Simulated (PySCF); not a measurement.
The PySCF input:
```python
from pyscf import gto, scf, dft

mol = gto.M(
    atom='''
O     0.49606967    0.06502130    1.47684166
P     0.09505801   -0.02754566   -0.02245510
O     1.16869786   -0.02766644   -1.03423533
O    -0.84615929   -1.23908430   -0.14545138
O    -0.95920651    1.19644279   -0.16873894
H     1.22521072    0.60032786    1.54714759
H    -0.36654419   -2.01570597   -0.33379223
H    -1.01090882    1.42776908   -1.17790774
''',
    basis='sto-3g',
    verbose=4,
)

mf = dft.RKS(mol)
mf.xc = 'pbe'
mf.kernel()
g = mf.nuc_grad_method()
grad = g.kernel()
```

**Question.** Estimate the HOMO-LUMO gap that PBE/STO-3G, gradient run with PySCF returns for this input.

**Answer.** 6.55 eV

**Question.** What is the computed dipole moment (PBE/STO-3G, gradient)?

**Answer.** 0.67 D

**Question.** What is the computed Mulliken (on the basis functions themselves) charges in atom order (PBE/STO-3G, gradient)?

**Answer.** O1 -0.44, P2 1.14, O3 -0.51, O4 -0.44, O5 -0.38, H6 0.24, H7 0.23, H8 0.17
